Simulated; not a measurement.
Consider the ligand exchange at a B–O bond: `BO[SiH](S)Cl` + `N=C(N)F` → `BNC(=N)F` + `O[SiH](S)Cl`.

Gas-phase electronic energies from the program, PBE0-D4/def2-TZVP geometries. CCSD(T)/CBS is the MP2 limit (def2-TZVPP, def2-QZVPP) plus CCSD(T) − MP2 in def2-TZVPP, frozen cores. DFT in def2-TZVPP. Each species was taken in one conformer, which may not be the lowest.

```json
{"level": "r2SCAN-D4", "ΔE (kJ/mol)": "8.2"}
{"level": "PBE0-D4", "ΔE (kJ/mol)": "6.3"}
{"level": "ωB97M-V", "ΔE (kJ/mol)": "7.3"}
{"level": "B2PLYP", "ΔE (kJ/mol)": "8.9"}
{"level": "PBE", "ΔE (kJ/mol)": "3.1"}
{"level": "HF/def2-TZVPP", "ΔE (kJ/mol)": "18.0"}
{"level": "SCS-MP2/def2-QZVPP", "ΔE (kJ/mol)": "9.0"}
{"level": "MP2/CBS(def2)", "ΔE (kJ/mol)": "6.8"}
```

What does CCSD(T)/CBS give? (Best estimate.)

The program gave: +5.7 kJ/mol. The listed levels differ from it by 2.5, 0.6, 1.6, 3.2, -2.6, 12.3, 3.3, 1.1 kJ/mol.

Largest T1 diagnostic among the species: 0.014.

In def2-TZVPP, CCSD(T) changes the Hartree–Fock value by −11.9 kJ/mol (the triples alone add −1.6 kJ/mol) and MP2 changes it by −10.8 kJ/mol.

CCSD(T)/CBS has its own doubt, a few kJ/mol and more with outer-core shells, so smaller differences from it don't rank the levels.

Wall times of runs on species here (7 to 9 atoms): PBE0-D4/def2-TZVPP single point (4 runs), 1.1 to 4.2 s each on 2 to 4 threads; PBE0-D4/def2-TZVP vibrational analysis (3 runs), 57 s to 2.4 min each on 2 threads. They ran on AMD EPYC 9R45 or Arm Neoverse V1. The hosts were shared, and the program was a development build.
